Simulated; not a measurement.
A nudged elastic band was laid between two geometries of C$_{2}$H$_{6}$ClGeN (11 atoms, charge 0, multiplicity 1).

Theory: RKS B3LYP/def2-SVP.

```json
{
  "movable images": "7",
  "climbing image": "yes",
  "spring": "5.0 eV/Å²",
  "optimiser": "quadratic models (default)",
  "start path": "through a guess of the saddle point",
  "force threshold": "0.05 eV/Å",
  "iteration limit": "60",
  "end points": "relaxed"
}
```

Image 0:

```xyz
11
Properties=species:S:1:pos:R:3
N 0.003 2.237 1.386
C 0.364 1.043 1.141
Ge -0.677 -0.331 0.158
C 0.426 -1.072 -1.314
Cl 1.913 -1.848 -0.632
H -0.936 2.433 1.009
H 1.363 0.736 1.503
H -1.086 -1.496 1.082
H -1.936 0.362 -0.422
H -0.119 -1.838 -1.883
H 0.750 -0.284 -2.007
```

Image 8:

```xyz
11
Properties=species:S:1:pos:R:3
N 0.362 1.632 1.560
C 0.178 1.485 0.279
Ge -0.824 -0.143 -0.206
C 0.361 -1.211 -1.379
Cl 1.805 -1.791 -0.449
H 0.047 1.001 2.315
H 0.887 2.439 1.913
H -1.255 -1.041 0.999
H -2.076 0.266 -1.017
H -0.150 -2.095 -1.783
H 0.729 -0.598 -2.212
```

What changes between the two ends?

Bonds broken: C2–H7. Bonds formed: N1–H7.

Give the energies along the band, and the barrier.

The run converged. The highest image is number 4 of 0 to 8, 80.2 kcal/mol above the first end and 48.3 kcal/mol above the last; the last end lies 31.9 kcal/mol above the first. The profile has 2 maxima (images 2, 4) with wells between them (image 3): this band takes more than one step, which may be the mechanism or a detour left from its start path. Neighbouring images differ by up to 3.5 eV, so the band resolves the path poorly. A vibrational analysis at the climbing image gives one clearly imaginary mode, 2060i cm⁻¹: a first-order saddle point. The orbitals stay closed-shell, which can raise the energy where a bond breaks towards radicals; this wasn't checked here.

| image | path coordinate (Å) | energy (kcal/mol) | C2–H7 (Å) | N1–H7 (Å) |
| --- | --- | --- | --- | --- |
| 0 | 0.00 | 0.0 | 1.11 | 2.03 |
| 1 | 1.19 | 0.5 | 1.11 | 2.03 |
| 2 | 2.38 | 0.8 | 1.11 | 2.03 |
| 3 | 3.57 | 0.3 | 1.11 | 2.03 |
| 4 | 4.75 | 80.2 | 1.33 | 1.18 |
| 5 | 5.06 | 61.2 | 1.59 | 1.04 |
| 6 | 5.36 | 38.9 | 1.84 | 1.01 |
| 7 | 5.66 | 32.2 | 2.00 | 1.02 |
| 8 | 5.97 | 31.9 | 2.02 | 1.03 |

What is the geometry of the highest image?


```xyz
11
Properties=species:S:1:pos:R:3:forces:R:3
N 0.265 1.653 1.786 0.00 0.01 0.00
C 0.193 1.421 0.495 0.00 0.00 0.00
Ge -0.829 -0.086 -0.293 -0.01 -0.01 0.00
C 0.443 -1.256 -1.260 0.00 0.00 0.00
Cl 1.674 -1.933 -0.119 0.00 0.00 0.00
H -0.169 1.082 2.548 0.00 0.00 0.00
H 0.977 2.303 1.111 0.00 -0.01 0.00
H -1.533 -0.904 0.828 0.00 0.00 0.00
H -1.869 0.448 -1.306 0.00 0.00 0.00
H -0.068 -2.101 -1.740 0.00 0.00 0.00
H 0.982 -0.685 -2.029 0.00 0.00 0.00
```

Time of the run: 5.3 min on 2 threads of AMD EPYC 9R45 96-Core Processor (Zen 5), with other jobs on the host, peak memory 0.37 GiB.
